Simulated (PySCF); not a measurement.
A series of derivatives of C=C(F)C[SiH2]C

Parent skeleton `[CH2:1]=[C:2]([F:3])[CH2:4][SiH2:5][CH3:6]`; one hydrogen on atom 6 is replaced by X. Hydrogens on one atom are averaged.

All values are calculated (PySCF 2.14.0 with density-fitted response routines): GIAO PBE0/pcSseg-1 shieldings, GFN2-xTB structure. In vacuum, no relativistic terms, fast rotation and ring inversion assumed for equivalent nuclei, single conformer.

Scale: TMS for ¹³C (σref 186.93), ²⁹Si (σref 349.16), ¹H (σref 31.72); CFCl3 for ¹⁹F (σref 170.95) (reference shieldings calculated alike).

Parent (X = H): C1 92.0, C2 176.9, F3 -84.1, C4 23.0, Si5 -36.5, C6 -6.1, H(C1) 4.43, H(C4) 1.84, H(Si5) 4.31 ppm. Effects are Δδ = δ(X) − δ(H), positive for deshielding.

Task: Order these by the shift of Si5, most shielded first.
A. X = NHSiH3
B. X = CH3
C. X = CH2SiH3

Result: A (-4.3 ppm), C (-0.4 ppm), B (+5.1 ppm).

Unscaled 19F shifts against computed CFCl3 carry errors that often reach 10 to 50 ppm.

Run times: 8 timed runs behind this (PBE0/pcSseg-1 NMR shielding; inputs of 15 to 21 atoms) took 18 to 42 s of wall time each (median 35 s), on one thread of Arm Neoverse V1 or Arm Neoverse V2. The hosts were shared with other jobs, which can slow a run.
